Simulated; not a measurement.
Reactions of `[CH3][GeH2][CH2]Br`.

Program: an electronic-structure code. Geometries: PBE0-D4/def2-TZVP. ΔE: electronic, gas phase. CCSD(T)/CBS adds triple-zeta CCSD(T) − MP2 to the extrapolated MP2 energy (def2 sets, frozen cores). This one scheme is used for every species, atoms too. Functionals use def2-TZVPP. No spin–orbit coupling; open shells (•) take unrestricted orbitals. Spin–orbit coupling would lower the free atoms: a little for C; clearly for Br, Ge. def2 core potentials past Kr. Bonds to Br, Ge, I are less sure, by a few kJ/mol each and by 10 to 20 or more in all where they break to atoms, as the def2 sets lack core-valence functions. Scalar relativity is left out up to krypton. One conformer a species, not always the lowest.

```json
{"reaction": "`[CH3][GeH2][CH2]Br` + CH₄ → `CCBr` + `[CH3][GeH3]`", "B2PLYP (eV)": "0.26", "MP2/CBS(def2) (eV)": "0.35", "ωB97M-V (eV)": "0.27", "CCSD(T)/CBS(def2) (eV)": "0.30"}
{"reaction": "`[CH3][GeH2][CH2]Br` + `C=N` → `C=[N][GeH2][CH3]` + `CBr`", "B2PLYP (eV)": "-0.24", "MP2/CBS(def2) (eV)": "-0.17", "ωB97M-V (eV)": "-0.18", "CCSD(T)/CBS(def2) (eV)": "-0.16"}
{"reaction": "`[CH3][GeH2][CH2]Br` + HI → `BrCI` + `[CH3][GeH3]`", "B2PLYP (eV)": "0.44", "MP2/CBS(def2) (eV)": "0.43", "ωB97M-V (eV)": "0.50", "CCSD(T)/CBS(def2) (eV)": "0.46"}
{"reaction": "`[CH3][GeH2][CH2]Br` → Br• + 2 C• + Ge• + 7 H•", "B2PLYP (eV)": "37.05", "MP2/CBS(def2) (eV)": "37.85", "ωB97M-V (eV)": "37.42", "CCSD(T)/CBS(def2) (eV)": "37.70"}
{"reaction": "`[CH3][GeH2][CH2]Br` + H₂S → `[CH3][GeH2][SH]` + `CBr`", "B2PLYP (eV)": "-0.69", "MP2/CBS(def2) (eV)": "-0.63", "ωB97M-V (eV)": "-0.66", "CCSD(T)/CBS(def2) (eV)": "-0.62"}
{"reaction": "`[CH3][GeH2][CH2]Br` + `O=CO` → `[CH3][GeH2][O]C=O` + `CBr`", "B2PLYP (eV)": "-0.66", "MP2/CBS(def2) (eV)": "-0.57", "ωB97M-V (eV)": "-0.62", "CCSD(T)/CBS(def2) (eV)": "-0.58"}
{"reaction": "`[CH3][GeH2][CH2]Br` + HI → `[CH3][GeH2][I]` + `CBr`", "B2PLYP (eV)": "-1.13", "MP2/CBS(def2) (eV)": "-1.14", "ωB97M-V (eV)": "-1.09", "CCSD(T)/CBS(def2) (eV)": "-1.08"}
{"reaction": "`[CH3][GeH2][CH2]Br` + HCl → `[CH3][GeH2][Cl]` + `CBr`", "B2PLYP (eV)": "-1.04", "MP2/CBS(def2) (eV)": "-0.94", "ωB97M-V (eV)": "-1.01", "CCSD(T)/CBS(def2) (eV)": "-0.93"}
{"reaction": "`[CH3][GeH2][CH2]Br` + H₂ → `[CH3][GeH2][CH3]` + HBr", "B2PLYP (eV)": "-0.87", "MP2/CBS(def2) (eV)": "-0.74", "ωB97M-V (eV)": "-0.84", "CCSD(T)/CBS(def2) (eV)": "-0.80"}
{"reaction": "`[CH3][GeH2][CH2]Br` → `CBr` + `[CH3][GeH]`", "B2PLYP (eV)": "1.43", "MP2/CBS(def2) (eV)": "1.75", "ωB97M-V (eV)": "1.48", "CCSD(T)/CBS(def2) (eV)": "1.58"}
```

Largest T1 diagnostic: 0.016, for `O=CO`.

Wall-clock times of runs on species here (2 to 11 atoms): PBE0-D4/def2-TZVPP single point (20 runs), 0.05 to 7.5 s each on 2 to 4 threads; B97M-V/def2-TZVPP single point (18 runs), 0.15 to 12 s each on 2 to 4 threads; wB97M-V/def2-TZVPP single point (20 runs), 0.15 to 23 s each on 2 to 4 threads; CCSD(T)/def2-TZVPP single point (20 runs), 0.1 s to 5.6 min each on 2 to 4 threads, plus one NVIDIA H100 GPU for 3 of the runs; PBE0-D4/def2-TZVP relaxation (20 runs), 0.15 to 60 s each on 2 to 4 threads, plus one NVIDIA H100 GPU for one of the runs; PBE0-D4/def2-TZVP vibrational analysis (18 runs), 0.15 s to 4.2 min each on 2 to 4 threads. They ran on various AMD EPYC, Arm Neoverse and Intel Xeon processors (where recorded). Some hosts and some GPUs were shared with other jobs. The program was a development build.
